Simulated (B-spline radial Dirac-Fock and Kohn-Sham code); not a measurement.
# Hs 4p3/2: cross section and angular parameters

System: the free hassium atom, configuration [Rn] 5f14 6d6 7s2 (predicted ground configuration); threshold 1778.3 eV (orbital energy of the model). Calculated with a radial atomic solver, using Dirac-Hartree-Slater photoionisation with a Latter tail; cross sections with all multipoles, angular parameters from the dipole term and its interference with E2.

Input of the calculation (task.json; shells as n, l, electrons):

```json
{"items": [{
  "Z": 108,
  "q": 0,
  "cfg": [[1, 0, 2], [2, 0, 2], [2, 1, 6], [3, 0, 2], [3, 1, 6], [3, 2, 10], [4, 0, 2], [4, 1, 6], [4, 2, 10], [4, 3, 14], [5, 0, 2], [5, 1, 6], [5, 2, 10], [5, 3, 14], [6, 0, 2], [6, 1, 6], [6, 2, 6], [7, 0, 2]],
  "A": 269,
  "rrms": 5.9666,
  "do": "xps",
  "hv": [60, 64.0, 80, 96.5, 112.0, 141.0, 315.0, 471.0, 1000, 1030.0, 1486.9, 2000, 2984.4, 3430.0, 3730.0, 4140.0, 4450.0, 5160.0, 5180.0, 5414.7, 6000, 8100.0, 8820.0, 11200.0, 11300.0, 11400.0, 11600.0, 11900.0, 13700.0, 14000.0]
}]}
```

Run with: `python xray2_run.py task.json out`

| hν (eV) | σ (kb) | β | γ | δ |
| --- | --- | --- | --- | --- |
| 2000 | 91.4 | -0.019 | -0.061 | 0.223 |
| 2984.4 | 53.3 | 0.891 | 0.451 | 0.042 |
| 3430 | 43.1 | 1.052 | 0.410 | 0.018 |
| 3730 | 37.7 | 1.132 | 0.364 | 0.008 |
| 4140 | 31.7 | 1.219 | 0.296 | -0.001 |
| 4450 | 28.1 | 1.272 | 0.244 | -0.004 |
| 5160 | 21.7 | 1.368 | 0.139 | -0.006 |
| 5180 | 21.6 | 1.370 | 0.136 | -0.006 |
| 5414.7 | 20.0 | 1.396 | 0.107 | -0.006 |
| 6000 | 16.6 | 1.450 | 0.046 | -0.003 |
| 8100 | 9.40 | 1.577 | -0.053 | 0.010 |
| 8820 | 7.91 | 1.605 | -0.052 | 0.015 |
| 11200 | 4.81 | 1.673 | 0.026 | 0.031 |
| 11300 | 4.73 | 1.675 | 0.031 | 0.031 |
| 11400 | 4.64 | 1.677 | 0.036 | 0.032 |
| 11600 | ? | ? | ? | ? |
| 11900 | 4.23 | 1.687 | 0.063 | 0.034 |
| 13700 | 3.12 | 1.717 | 0.181 | 0.043 |
| 14000 | 2.98 | 1.721 | 0.203 | 0.045 |

Question: Give the values at 11600 eV.

Answer: σ = 4.47 kb, β = 1.681, γ = 0.046, δ = 0.033.
